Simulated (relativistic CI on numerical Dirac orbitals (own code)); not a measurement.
**Forbidden lines of Ts LXVI**

These numbers are calculated, not measured: Dirac-Coulomb-Breit CI, separate exchange-only KLI orbitals for each configuration, model QED (radiative potential, 1s self-energy scaled to tabulated hydrogen-like ionisation energies up to Z = 110 and extrapolated), unscaled Slater integrals (own radial code, finite nucleus).

Configurations in the expansion (outside the closed core [Ar] 3d10): 4s2 4p6 4d10 4f6, 4s2 4p6 4d9 4f7, 4s2 4p6 4d10 4f5 5s, 4s2 4p5 4d10 4f7, 4s2 4p6 4d10 4f4 5s2, 4s2 4p6 4d10 4f5 5p, 4s2 4p6 4d10 4f4 5s 5p, 4s2 4p5 4d10 4f5 5s2, 4p6 4d10 4f8. Levels of other configurations are missing.

| λ vac (Å) | Lower | Upper | Type | A (s⁻¹) | gf | Branching (%) |
| --- | --- | --- | --- | --- | --- | --- |
| 193.51 | 4s2 4p6 4d10 4f6 3G_4 [6] | 4s2 4p6 4d10 4f6 3F_4 [40] | M1 | 2.51e+05 | 1.27e-05 | 31.9 |
| 194.63 | 4s2 4p6 4d10 4f6 3H_5 [7] | 4s2 4p6 4d10 4f6 3F_4 [40] | M1 | 4.04e+05 | 2.07e-05 | 51.4 |
| 216.50 | 4s2 4p6 4d10 4f6 5D_2 [4] | 4s2 4p6 4d10 4f6 5G_2 [23] | M1 | 8.13e+05 | 2.85e-05 | 37.7 |
| 219.95 | 4s2 4p6 4d10 4f6 3G_4 [6] | 4s2 4p6 4d10 4f6 3H_4 [32] | M1 | 2.05e+05 | 1.34e-05 | 14.4 |
| 221.41 | 4s2 4p6 4d10 4f6 3H_5 [7] | 4s2 4p6 4d10 4f6 3H_4 [32] | M1 | 1.10e+06 | 7.30e-05 | 77.6 |
| 221.55 | 4s2 4p6 4d10 4f6 3F_3 [5] | 4s2 4p6 4d10 4f6 5G_3 [27] | M1 | 3.68e+05 | 1.90e-05 | 19.2 |
| 227.63 | 4s2 4p6 4d10 4f6 3F_3 [5] | 4s2 4p6 4d10 4f6 3G_4 [25] | M1 | 4.03e+05 | 2.82e-05 | 97.1 |
| 227.65 | 4s2 4p6 4d10 4f6 3K_6 [3] | 4s2 4p6 4d10 4f6 3I_5 [17] | M1 | 8.11e+05 | 6.94e-05 | 48.3 |
| 228.67 | 4s2 4p6 4d10 4f6 5D_2 [4] | 4s2 4p6 4d10 4f6 3F_2 [19] | M1 | 6.72e+05 | 2.63e-05 | 63.9 |
| 231.60 | 4s2 4p6 4d10 4f6 3H_5 [7] | 4s2 4p6 4d10 4f6 5I_6 [31] | M1 | 6.48e+05 | 6.78e-05 | 99.5 |
| 233.01 | 4s2 4p6 4d10 4f6 3F_3 [5] | 4s2 4p6 4d10 4f6 5G_2 [23] | M1 | 1.33e+06 | 5.41e-05 | 61.7 |
| 235.58 | 4s2 4p6 4d10 4f6 3G_4 [6] | 4s2 4p6 4d10 4f6 5G_3 [27] | M1 | 1.55e+06 | 9.03e-05 | 80.8 |
| 235.62 | 4s2 4p6 4d10 4f6 5D_1 [2] | 4s2 4p6 4d10 4f6 5D_2 [9] | M1 | 3.18e+06 | 1.32e-04 | 92.0 |
| 236.40 | 4s2 4p6 4d10 4f6 3K_6 [3] | 4s2 4p6 4d10 4f6 5G_5 [15] | M1 | 4.84e+05 | 4.46e-05 | 35.9 |
| 237.20 | 4s2 4p6 4d10 4f6 3H_5 [7] | 4s2 4p6 4d10 4f6 3I_6 [28] | M1 | 4.67e+05 | 5.12e-05 | 98.3 |
| 237.96 | 4s2 4p6 4d10 4f6 3G_4 [6] | 4s2 4p6 4d10 4f6 3H_5 [26] | M1 | 8.36e+05 | 7.81e-05 | 98.9 |
| 238.14 | 4s2 4p6 4d10 4f6 3F_3 [5] | 4s2 4p6 4d10 4f6 3F_3 [20] | M1 | 5.69e+05 | 3.39e-05 | 94.2 |
| 238.97 | 4s2 4p6 4d10 4f6 5D_1 [2] | 4s2 4p6 4d10 4f6 7F_0 [8] | M1 | 4.63e+06 | 3.96e-05 | 100.0 |
| 244.32 | 4s2 4p6 4d10 4f6 3K_6 [3] | 4s2 4p6 4d10 4f6 3K_7 [12] | M1 | 1.28e+06 | 1.71e-04 | 100.0 |
| 246.19 | 4s2 4p6 4d10 4f6 5D_2 [4] | 4s2 4p6 4d10 4f6 7F_1 [13] | M1 | 2.05e+06 | 5.59e-05 | 99.0 |
| 252.72 | 4s2 4p6 4d10 4f6 3G_4 [6] | 4s2 4p6 4d10 4f6 3F_4 [21] | M1 | 3.53e+05 | 3.05e-05 | 84.8 |
| 258.50 | 4s2 4p6 4d10 4f6 3P_0 [1] | 4s2 4p6 4d10 4f6 5D_1 [2] | M1 | 1.99e+06 | 5.99e-05 | 100.0 |
| 263.90 | 4s2 4p6 4d10 4f6 5D_2 [4] | 4s2 4p6 4d10 4f6 7F_3 [11] | M1 | 1.16e+06 | 8.47e-05 | 64.7 |
| 263.92 | 4s2 4p6 4d10 4f6 3K_6 [3] | 4s2 4p6 4d10 4f6 5G_6 [10] | M1 | 1.85e+06 | 2.51e-04 | 96.4 |
| 267.31 | 4s2 4p6 4d10 4f6 3F_3 [5] | 4s2 4p6 4d10 4f6 7F_4 [14] | M1 | 6.38e+05 | 6.15e-05 | 42.1 |
| 274.59 | 4s2 4p6 4d10 4f6 3H_5 [7] | 4s2 4p6 4d10 4f6 3I_5 [17] | M1 | 7.50e+05 | 9.33e-05 | 44.6 |
| 284.97 | 4s2 4p6 4d10 4f6 3G_4 [6] | 4s2 4p6 4d10 4f6 5G_5 [15] | M1 | 2.40e+05 | 3.21e-05 | 17.7 |
| 287.42 | 4s2 4p6 4d10 4f6 3H_5 [7] | 4s2 4p6 4d10 4f6 5G_5 [15] | M1 | 6.25e+05 | 8.51e-05 | 46.3 |
| 288.00 | 4s2 4p6 4d10 4f6 3G_4 [6] | 4s2 4p6 4d10 4f6 7F_4 [14] | M1 | 7.43e+05 | 8.32e-05 | 49.1 |
| 288.86 | 4s2 4p6 4d10 4f6 3F_3 [5] | 4s2 4p6 4d10 4f6 7F_3 [11] | M1 | 5.66e+05 | 4.96e-05 | 31.6 |

Terms are leading LS components. Brackets give the number of a level in order of energy, since labels repeat. The list gives strong lines, with weight on those to low levels, among the lowest 400 of 9685 levels, so that lines to higher ones, which can be the strongest, are missing. Levels whose partners in the same complex of configurations lie outside the list can be far off, and so can their lines. Rates are taken at the computed energies, electric ones in the length gauge.

At this charge energies of transitions that change n are usually good to better than 1 %, and those within a shell (Δn = 0) to a few per cent.

LS names give the leading component of a level, which can be under half, so a name can repeat, a term be missing and a line seem to break the LS rules.

The calculation behind this took 16 s on one thread (processor not recorded).
